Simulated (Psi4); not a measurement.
H4Cl4Ga2N2, singlet, at a GFN2-xTB geometry (such geometries of metal compounds can be far from the true shape); HF/aug-pcseg-1 run with Psi4.

Here is a job for Psi4.
```
memory 2 GB

molecule mol {
0 1
  Ga    1.439201   -0.030956   -0.003874
  Ga   -1.439195    0.030982    0.005532
  N     0.031139    1.449338   -0.014789
  H     0.041397    2.051418   -0.840349
  H     0.047088    2.066957    0.799163
  Cl    2.387569   -0.022362    1.841625
  Cl    2.358146   -0.079854   -1.863294
  N    -0.031081   -1.449090    0.030682
  H    -0.047220   -2.076644   -0.775587
  H    -0.041096   -2.040999    0.863609
  Cl   -2.374240    0.080103    1.857185
  Cl   -2.371520    0.021920   -1.847839
}

set basis aug-pcseg-1
set reference rhf

energy('scf')
print_variables()
```

Output, abridged:

```
   => Loading Basis Set <=

    Name: AUG-PCSEG-1
    Role: ORBITAL
    Keyword: BASIS

         ---------------------------------------------------------
                                   SCF
               by Justin Turney, Rob Parrish, Andy Simmonett
                          and Daniel G. A. Smith
                              RHF Reference
         ---------------------------------------------------------

  ==> Geometry <==

    Molecular point group: c1
    Full point group: C1

    Geometry (in Angstrom), charge = 0, multiplicity = 1:

       Center              X                  Y                   Z               Mass
    ------------   -----------------  -----------------  -----------------  -----------------
         GA           1.439201573160    -0.030953590316    -0.003722629210    68.925573500000
         GA          -1.439194426840     0.030984409684     0.005683370790    68.925573500000
         N            0.031139573160     1.449340409684    -0.014637629210    14.003074004430
         H            0.041397573160     2.051420409684    -0.840197629210     1.007825032230
         H            0.047088573160     2.066959409684     0.799314370790     1.007825032230
         CL           2.387569573160    -0.022359590316     1.841776370790    34.968852682000
         CL           2.358146573160    -0.079851590316    -1.863142629210    34.968852682000
         N           -0.031080426840    -1.449087590316     0.030833370790    14.003074004430
         H           -0.047219426840    -2.076641590316    -0.775435629210     1.007825032230
         H           -0.041095426840    -2.040996590316     0.863760370790     1.007825032230
         CL          -2.374239426840     0.080105409684     1.857336370790    34.968852682000
         CL          -2.371519426840     0.021922409684    -1.847687629210    34.968852682000

  Running in c1 symmetry.

  Rotational constants: A =      0.03017  B =      0.01466  C =      0.01083 [cm^-1]
  Rotational constants: A =    904.38328  B =    439.62052  C =    324.69696 [MHz]
  Nuclear repulsion = 1668.304527785940991

  Charge       = 0
  Multiplicity = 1
  Electrons    = 148
  Nalpha       = 74
  Nbeta        = 74

  ==> Algorithm <==

  SCF Algorithm Type is DF.
  DIIS enabled.
  MOM disabled.
  Fractional occupation disabled.
  Guess Type is SAD.
  Energy threshold   = 1.00e-06
  Density threshold  = 1.00e-06
  Integral threshold = 1.00e-12

  ==> Primary Basis <==

  Basis Set: AUG-PCSEG-1
    Blend: AUG-PCSEG-1
    Number of shells: 110
    Number of basis functions: 262
    Number of Cartesian functions: 280
    Spherical Harmonics?: true
    Max angular momentum: 2

   => Loading Basis Set <=

    Name: (AUG-PCSEG-1 AUX)
    Role: JKFIT
    Keyword: DF_BASIS_SCF

  ==> Integral Setup <==

  SCF_SUBTYPE=INCORE selected. In-core MEM_DF algorithm will be used.
  Using in-core AOs.

  ==> MemDFJK: Density-Fitted J/K Matrices <==

    J tasked:                   Yes
    K tasked:                   Yes
    wK tasked:                   No
    Algorithm:                 Core
    Schwarz Cutoff:           1E-12
    Mask sparsity (%):       3.8343
    Fitting Condition:        1E-10

   => Auxiliary Basis Set <=

  Basis Set: (AUG-PCSEG-1 AUX)
    Blend: DEF2-UNIVERSAL-JKFIT
    Number of shells: 346
    Number of basis functions: 1270
    Number of Cartesian functions: 1628
    Spherical Harmonics?: true
    Max angular momentum: 5

  Minimum eigenvalue in the overlap matrix is 6.3484881818E-05.
  Reciprocal condition number of the overlap matrix is 4.4807188220E-06.
    Using symmetric orthogonalization.

  ==> Pre-Iterations <==

  SCF Guess: Superposition of Atomic Densities via on-the-fly atomic UHF (no occupation information).

   -------------------------
    Irrep   Nso     Nmo
   -------------------------
     A        262     262
   -------------------------
    Total     262     262
   -------------------------

  ==> Iterations <==

                           Total Energy        Delta E     RMS |[F,P]|

   @DF-RHF iter SAD: -5786.84117882545524   -5.78684e+03   0.00000e+00
   @DF-RHF iter   1: -5793.97782806090891   -7.13665e+00   6.81236e-03 DIIS/ADIIS
   @DF-RHF iter   2: -5795.19585166716843   -1.21802e+00   2.98659e-03 DIIS/ADIIS
   @DF-RHF iter   3: -5795.44039427588723   -2.44543e-01   3.63218e-04 DIIS/ADIIS
   @DF-RHF iter   4: -5795.44663004367703   -6.23577e-03   1.09652e-04 DIIS/ADIIS
   @DF-RHF iter   5: -5795.44723011501992   -6.00071e-04   3.54127e-05 DIIS
   @DF-RHF iter   6: -5795.44729980273405   -6.96877e-05   1.02658e-05 DIIS
   @DF-RHF iter   7: -5795.44730776551842   -7.96278e-06   2.17219e-06 DIIS
   @DF-RHF iter   8: -5795.44730825383158   -4.88313e-07   3.63032e-07 DIIS
  Energy and wave function converged.

  ==> Post-Iterations <==

    Orbital Energies [Eh]
    ---------------------

    Doubly Occupied:

[...]
    Virtual:

[...]
    Final Occupation by Irrep:
              A
    DOCC [    74 ]
    NA   [    74 ]
    NB   [    74 ]

  @DF-RHF Final Energy: -5795.44730825383158

   => Energetics <=

    Nuclear Repulsion Energy =           1668.3045277859409907
    One-Electron Energy =              -11393.7411920540071151
    Two-Electron Energy =                3929.9893560142331808
    Total Energy =                      -5795.4473082538315793

Computation Completed

Properties will be evaluated at   0.000000,   0.000000,   0.000000 [a0]

Properties computed using the SCF density matrix

 Multipole Moments:

 ------------------------------------------------------------------------------------
     Multipole            Electronic (a.u.)      Nuclear  (a.u.)        Total (a.u.)
 ------------------------------------------------------------------------------------

 L = 1.  Multiply by 2.5417464519 to convert [e a0] to [Debye]
 Dipole X            :         -0.0001194            0.0001527            0.0000334
 Dipole Y            :         -0.0005111            0.0006607            0.0001496
 Dipole Z            :         -0.0328174            0.0423240            0.0095066
 Magnitude           :                                                    0.0095078

 ------------------------------------------------------------------------------------

  Variable Map:
  ----------------------------------------------------------------------------
[...]
  Array Variable Map:
  ----------------------------------------------------------------------------
[...]
[...]
```
